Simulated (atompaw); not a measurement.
## S (Z = 16): PAW (atompaw) pseudisation with PBE, scalar-relativistic reference atom.

sulfur (S), PAW, made with atompaw 4.2.0.5 (PBE, scalar-relativistic). Core [Ne], reference 3s2 3p4. Waves: 3s (bound): rc 1.10 bohr; 3s channel at -0.65 Ry: rc 1.35 bohr; 3p (bound): rc 1.35 bohr; 3p channel at 4.55 Ry: rc 1.35 bohr. Local part: bessel scheme, radius 1.00 bohr. Core correction: smooth core density matched at 1.10 bohr. Augmentation charge: sinc compensation charge, radius 1.35 bohr; PAW radius 1.35 bohr; waves and projectors: custom polynom2 7 10 vanderbiltortho.

Problem. Does the generator finish with these settings?

Solution. No. atompaw 4.2.0.5 stopped with "atompaw: The overlap operator has at least one negative eigenvalue!": the overlap operator built from these waves and projectors is not positive definite.

Run time: the atompaw run behind this lasted 0.97 s of wall time on one thread (processor not recorded).
